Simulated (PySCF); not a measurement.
**Computed structure and properties of [Hf(HCN)6]4+**

System: [Hf(HCN)6]4+ (singlet); start: template (Oh). Method: PySCF 2.14.0, RKS BP86, Hf def2-SVP with ECP60, N def2-SVP, C def2-SVP, H def2-SVP; non-relativistic Hamiltonian with scalar-relativistic core potentials where named; density fitting; no spin-orbit coupling.

Input of the relaxation:

```python
mol = gto.M(atom='''
Hf     0.00000    -0.00000    -0.00000
N     -0.00000     0.00000     2.24000
C     -0.00000     0.00000     3.40000
H     -0.00000     0.00000     4.47000
N      0.00000    -0.00000    -2.24000
C      0.00000    -0.00000    -3.40000
H      0.00000    -0.00000    -4.47000
N      2.24000    -0.00000    -0.00000
C      3.40000    -0.00000    -0.00000
H      4.47000    -0.00000    -0.00000
N      0.00000     2.24000    -0.00000
C      0.00000     3.40000    -0.00000
H      0.00000     4.47000    -0.00000
N     -2.24000     0.00000     0.00000
C     -3.40000     0.00000     0.00000
H     -4.47000     0.00000     0.00000
N     -0.00000    -2.24000     0.00000
C     -0.00000    -3.40000     0.00000
H     -0.00000    -4.47000     0.00000''',
    basis={'Hf': 'def2-SVP', 'N': 'def2-SVP', 'C': 'def2-SVP', 'H': 'def2-SVP'},
    ecp={'Hf': 'def2-SVP'},
    charge=4, spin=0)
mf = dft.RKS(mol, xc='B88,P86')
mf.grids.atom_grid = (50, 194)
mf = mf.density_fit()  # fitting sets: Hf def2-universal-JKFIT, N def2-universal-JKFIT, C def2-universal-JKFIT, H def2-universal-JKFIT
mf.conv_tol = 1e-08; mf.max_cycle = 55
mf.kernel(dm0)  # dm0: converged density of the start geometry
# quasi-Newton relaxation in Cartesian coordinates to a largest gradient under 0.00045 Eh/bohr, steps kept in the point group
```

Run from Python with OMP_NUM_THREADS=4; the lines above give its settings. Where DIIS fails, smearing, a level shift and second-order steps follow.
It took 70 s on 4 threads of Intel(R) Xeon(R) 6975P-C (Granite Rapids), on a shared host, from the converged density of the start.

Course of the relaxation:

```csv
step,energy above end (eV),largest force component within the symmetry (eV/Å)
0,0.2337,1.562
1,0.0214,0.953
2,0.0055,0.514
3,0.0002,0.022
4,0.0001,0.009
5,0.0000,0.001
```

Relaxed geometry (Oh):

```xyz
19

Hf    0.0000    0.0000    0.0000
N     0.0000    0.0000    2.2379
C     0.0000    0.0000    3.4087
H     0.0000    0.0000    4.5218
N     0.0000    0.0000   -2.2379
C     0.0000    0.0000   -3.4087
H     0.0000    0.0000   -4.5218
N     2.2379    0.0000    0.0000
C     3.4087    0.0000    0.0000
H     4.5218    0.0000    0.0000
N     0.0000    2.2379    0.0000
C     0.0000    3.4087    0.0000
H     0.0000    4.5218    0.0000
N    -2.2379    0.0000    0.0000
C    -3.4087    0.0000    0.0000
H    -4.5218    0.0000    0.0000
N     0.0000   -2.2379    0.0000
C     0.0000   -3.4087    0.0000
H     0.0000   -4.5218    0.0000
```

```json
{"contact": "Hf1–N2 (HCN)", "Å": "2.238"}
{"contact": "Hf1–N5 (HCN)", "Å": "2.238"}
{"contact": "Hf1–N8 (HCN)", "Å": "2.238"}
{"contact": "Hf1–N11 (HCN)", "Å": "2.238"}
{"contact": "Hf1–N14 (HCN)", "Å": "2.238"}
{"contact": "Hf1–N17 (HCN)", "Å": "2.238"}
```

On the finer grid (75, 302):

* HOMO: -24.59 eV
* LUMO: -19.87 eV
* Dipole about the centre of mass: 0.00 D
* Set of Mulliken populations of Hf1 outside the core potential: s 2.34, p 6.24, d 1.48, f 0.14
* D3(BJ) dispersion energy (not in the energies): -0.985 eV

| atom | Mulliken (e) | Löwdin (e) | spin (e) |
| --- | --- | --- | --- |
| Hf1 | 1.80 | 0.55 | 0.00 |
| N2 | -0.13 | 0.01 | 0.00 |
| C3 | 0.22 | 0.41 | 0.00 |
| H4 | 0.28 | 0.16 | 0.00 |
| N5 | -0.13 | 0.01 | 0.00 |
| C6 | 0.22 | 0.41 | 0.00 |
| H7 | 0.28 | 0.16 | 0.00 |
| N8 | -0.13 | 0.01 | 0.00 |
| C9 | 0.22 | 0.41 | 0.00 |
| H10 | 0.28 | 0.16 | 0.00 |
| N11 | -0.13 | 0.01 | 0.00 |
| C12 | 0.22 | 0.41 | 0.00 |
| H13 | 0.28 | 0.16 | 0.00 |
| N14 | -0.13 | 0.01 | 0.00 |
| C15 | 0.22 | 0.41 | 0.00 |
| H16 | 0.28 | 0.16 | 0.00 |
| N17 | -0.13 | 0.01 | 0.00 |
| C18 | 0.22 | 0.41 | 0.00 |
| H19 | 0.28 | 0.16 | 0.00 |

On the grid (50, 194), as all that follows. Harmonic modes: a minimum within the noise of the softest modes; lowest 39 cm⁻¹ (negative: unstable), highest 3158 cm⁻¹, zero-point energy 2.924 eV.

Taking off one HCN (charge 0, singlet; the rest: singlet) in vacuum, both parts rigid, costs 3.84 eV; the small basis without counterpoise inflates it. Parting with an electron moved from the ligand to the metal can be far cheaper, even downhill.

Rigid scan of HCN along the line from its metal, all other atoms held (where the atom bridges, its other bond changes as well):

```
distance to N2 (Å)  energy (eV)
              1.94        0.743
              2.04        0.282
              2.14        0.061
              2.24        0.000
              2.34        0.044
              2.44        0.154
              2.64        0.472
```

One start shape was tried, so this needn't be the lowest isomer.
